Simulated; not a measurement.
Reactions of H7NOSSi2 (`N[SiH](O)S[SiH3]`).

Calculated with an electronic-structure code (gas phase, PBE0-D4/def2-TZVP geometries, no zero-point term in ΔE). CCSD(T)/CBS adds triple-zeta CCSD(T) − MP2 to the extrapolated MP2 energy (def2 sets, frozen cores). This one scheme is used for every species. Functionals use def2-TZVPP. For Ge outer-core shells are correlated without core-valence functions, which leaves a few kJ/mol of doubt a bond. Scalar relativity is left out up to krypton. Each species was taken in one conformer, which may not be the lowest. Close contacts that the SMILES don't draw, and that count in the energies: S···Al 2.54 Å in `[AlH2][O]CS`; S···Al 2.50 Å in `[AlH2][O]CS[SiH3]`.

```json
{"reaction": "`N[SiH](O)S[SiH3]` + `N[SiH2]S` → `N[SiH2]S[SiH](N)O` + `[SiH3]S`", "B2PLYP (kcal/mol)": "-3.6", "CCSD/CBS(def2) (kcal/mol)": "-2.9", "CCSD(T)/CBS(def2) (kcal/mol)": "-3.6"}
{"reaction": "`N[SiH](O)S[SiH3]` + `N[SiH](O)Cl` → `N[Si@H](Cl)O[Si@@H](N)O` + `[SiH3]S`", "B2PLYP (kcal/mol)": "-15.1", "CCSD/CBS(def2) (kcal/mol)": "-15.2", "CCSD(T)/CBS(def2) (kcal/mol)": "-14.3"}
{"reaction": "`N[SiH](O)S[SiH3]` + `[SiH3][SiH2][SiH2][SiH2][GeH3]` → `[SiH3][SiH2][SiH2][SiH2][GeH2][SiH3]` + `N[SiH](O)S`", "B2PLYP (kcal/mol)": "9.8", "CCSD/CBS(def2) (kcal/mol)": "9.2", "CCSD(T)/CBS(def2) (kcal/mol)": "9.0"}
{"reaction": "`N[SiH](O)S[SiH3]` + `N[SiH](N)F` → `N[Si@H](O)N[Si@@H](N)F` + `[SiH3]S`", "B2PLYP (kcal/mol)": "-2.9", "CCSD/CBS(def2) (kcal/mol)": "-2.4", "CCSD(T)/CBS(def2) (kcal/mol)": "-2.4"}
{"reaction": "`N[SiH](O)S[SiH3]` → `N[SiH](O)S` + `[SiH2]`", "B2PLYP (kcal/mol)": "69.7", "CCSD/CBS(def2) (kcal/mol)": "70.3", "CCSD(T)/CBS(def2) (kcal/mol)": "71.7"}
{"reaction": "`N[SiH](O)S[SiH3]` + `[AlH2][O]CS` → `[AlH2][O]CS[SiH3]` + `N[SiH](O)S`", "B2PLYP (kcal/mol)": "2.1", "CCSD/CBS(def2) (kcal/mol)": "1.8", "CCSD(T)/CBS(def2) (kcal/mol)": "1.6"}
{"reaction": "`N[SiH](O)S[SiH3]` + `O[SiH](Cl)Cl` → `O[Si]([SiH3])(Cl)Cl` + `N[SiH](O)S`", "B2PLYP (kcal/mol)": "15.4", "CCSD/CBS(def2) (kcal/mol)": "15.7", "CCSD(T)/CBS(def2) (kcal/mol)": "15.7"}
{"reaction": "`N[SiH](O)S[SiH3]` + CH₃OH → `CO[SiH](N)O` + `[SiH3]S`", "B2PLYP (kcal/mol)": "-11.4", "CCSD/CBS(def2) (kcal/mol)": "-10.5", "CCSD(T)/CBS(def2) (kcal/mol)": "-9.6"}
{"reaction": "`N[SiH](O)S[SiH3]` → `N[SiH2][SiH](O)S`", "B2PLYP (kcal/mol)": "22.4", "CCSD/CBS(def2) (kcal/mol)": "23.0", "CCSD(T)/CBS(def2) (kcal/mol)": "22.9"}
{"reaction": "`N[SiH](O)S[SiH3]` + HCl → `N[SiH](O)Cl` + `[SiH3]S`", "B2PLYP (kcal/mol)": "-10.5", "CCSD/CBS(def2) (kcal/mol)": "-9.6", "CCSD(T)/CBS(def2) (kcal/mol)": "-8.9"}
```

Largest T1 diagnostic: 0.014, for `[SiH2]`.

Wall-clock times of runs on species here (2 to 20 atoms): PBE0-D4/def2-TZVPP single point (20 runs), 0.2 to 15 s each on 2 to 4 threads, plus one NVIDIA H100 GPU for 5 of the runs; PBE0-D4/def2-TZVP relaxation (20 runs), 0.65 s to 3 min each on 2 to 4 threads, plus one NVIDIA H100 GPU for 5 of the runs; CCSD(T)/def2-TZVPP single point (20 runs), 0.25 s to 4.1 min each on 2 to 4 threads, plus one NVIDIA H100 GPU for 6 of the runs; PBE0-D4/def2-TZVP vibrational analysis (12 runs), 0.9 s to 3.9 min each on 2 to 4 threads. They ran on various AMD EPYC, Arm Neoverse and Intel Xeon processors (where recorded). Some hosts and some GPUs were shared, and the program was a development build.
